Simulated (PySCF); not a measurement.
A side-by-side comparison of computed properties.

First species: SnHMe2(NMeEt), C5H15NSn.
SMILES: `[H][Sn]([CH3])([CH3])[N](C)CC`

Second species: C₅H₅BBrNO₂.
SMILES: `OB(O)C1=NC=C(Br)C=C1`

Levels: CAM-B3LYP/def2-SVPD for HOMO energy, LUMO energy, HOMO–LUMO gap and static isotropic polarisability; TDDFT CAM-B3LYP/def2-SVPD for lowest singlet excitation; TDA CAM-B3LYP/def2-SVPD for lowest triplet excitation (Tamm–Dancoff). Geometries: PBE0-D3(BJ)/def2-SVP. Each species is one conformer at its optimised geometry, gas phase (atoms past krypton carry core potentials, spin–orbit coupling is left out). Electronic properties by PySCF.

Dipoles, sizes and rotational constants follow the conformer. The torsions of the flexible species, by atom-mapped SMILES:
- `[OH:1][B:2]([OH:3])[c:4]1[cH:5][cH:6][c:7]([Br:8])[cH:9][n:10]1`: O1–B2–C4–C5 -179°, H–O1–B2–O3 180°, H–O3–B2–O1 180°

Values for the first species:

* HOMO energy: -7.05 eV
* LUMO energy: 0.92 eV
* HOMO–LUMO gap: 7.97 eV
* Lowest singlet excitation: 5.38 eV
* Lowest triplet excitation (Tamm–Dancoff): 4.96 eV
* Static isotropic polarisability: 111.4 au

Problem. Estimate the same properties for the second species, and the change in each.

Solution. 
```csv
property,first,second,second less first
HOMO energy,-7.05 eV,-8.92 eV,-1.87 eV
LUMO energy,0.92 eV,-0.77 eV,-1.69 eV
HOMO–LUMO gap,7.97 eV,8.15 eV,+0.18 eV
lowest singlet excitation,5.38 eV,4.87 eV,-0.51 eV
lowest triplet excitation (Tamm–Dancoff),4.96 eV,3.85 eV,-1.11 eV
static isotropic polarisability,111.4 au,107.2 au,-4.2 au
```

On the first: The polarisability is 16.51 Å³ as a volume (1 au = 0.148185 Å³). In wavenumbers S1 is 43400 cm⁻¹ (1 eV = 8065.54 cm⁻¹). Atoms past krypton carry effective core potentials; spin–orbit coupling is left out.

On the second: The 10 singlets span 4.87 to 7.00 eV, and their oscillator strengths add up to 0.85. No computed singlet falls in the visible range (750 to 380 nm, 1.65 to 3.26 eV); S1 lies 1.61 eV above its blue end. Relativistic effects, spin–orbit coupling among them, are left out although an element past zinc is present.

Of two timed runs behind this (TDDFT CAM-B3LYP/def2-SVPD; inputs of 15 to 22 atoms), the shorter took 1.9 min of wall time and the longer 11 min, on one thread of Arm Neoverse N1 or Arm Neoverse V1. The hosts were shared, so the times are rough.
